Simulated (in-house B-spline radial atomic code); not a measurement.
## Response and correlation of Sg⁷⁶⁺

Closed shell [Ar] 3d10 4s2. Computed with an all-electron radial atomic-structure program (B-spline basis): Dirac-Hartree-Fock, relativistic RPA (time-dependent Dirac-Hartree-Fock) for the response and second-order many-body perturbation theory for correlation, no-pair Dirac-Coulomb Hamiltonian, finite nucleus.

| multipole (bohr³, bohr⁵, bohr⁷) | uncoupled | coupled RPA |
| --- | --- | --- |
| dipole | 0.0039451 | 0.0044009 |
| quadrupole | 7.4933e-05 | ? |
| octupole | 3.5055e-06 | 3.6302e-06 |

Question: What is the coupled quadrupole polarisability?

Answer: 7.798e-05 atomic units, +4 % against the uncoupled value.

Question: Which subshells carry the dipole polarisability?

Answer: 4s1/2 94.5 %, 3d5/2 2.8 %, 3d3/2 1.7 %.

Question: What does the dipole shielding factor come to?

Answer: The dipole shielding factor is 0.278, against the exact N/Z = 30/106 = 0.283 of the non-relativistic theorem.

Dipole polarisability at imaginary frequency:

| u (Eh) | α(iu) (bohr³) |
| --- | --- |
| 0 | 0.004401 |
| 13.5 | 0.002098 |
| 33.8 | 0.001157 |
| 67.6 | 0.0006346 |
| 101 | 0.0004463 |
| 135 | 0.0003452 |
| 203 | 0.0002307 |
| 270 | 0.0001655 |
| 338 | 0.0001232 |
| 473 | 7.526e-05 |
| 676 | 4.229e-05 |
| 1010 | 2.115e-05 |
| 1350 | 1.256e-05 |
| 2030 | 5.911e-06 |
| 3380 | 2.243e-06 |
| 6760 | 5.831e-07 |

Question: What dispersion coefficients follow for two such ions (the dispersion part alone)?

Answer: C6 = (3/π)∫α(iu)²du = 0.0002317 hartree·bohr⁶ and C8 = 3.662e-05 hartree·bohr⁸.

Lowest J = 1 odd-parity excitations:

| energy (eV) | oscillator strength | leading channel | weight |
| --- | --- | --- | --- |
| 181.42 | 0.116 | 4s1/2 → p1/2 | 0.999 |
| 908.42 | 1.57 | 4s1/2 → p3/2 | 0.999 |
| 2841.1 | 0.249 | 4s1/2 → p1/2 | 1.0 |
| 3179.7 | 0.0519 | 4s1/2 → p3/2 | 1.0 |
| 4094.7 | 0.239 | 3d3/2 → p1/2 | 1.0 |
| 4173.5 | 0.0732 | 4s1/2 → p1/2 | 1.0 |
| 4360.4 | 0.0295 | 4s1/2 → p3/2 | 1.0 |
| 4438.9 | 0.228 | 3d5/2 → p3/2 | 0.999 |

Second-order correlation energy by the highest angular momentum of the excited pair (hartree): s -0.04801, p -0.3406, d -0.5369, f -0.6727, g -0.2028, h -0.08639, i -0.03868, k -0.01948.

Question: What is the second-order correlation energy at the partial-wave limit?

Answer: The listed waves sum to -1.9455 hartree; extrapolating the increments as (l + 1/2)⁻⁴ gives -1.9853 hartree, -1.8 eV per electron.

Timing: the run behind this took 12 s on one thread (processor not recorded).
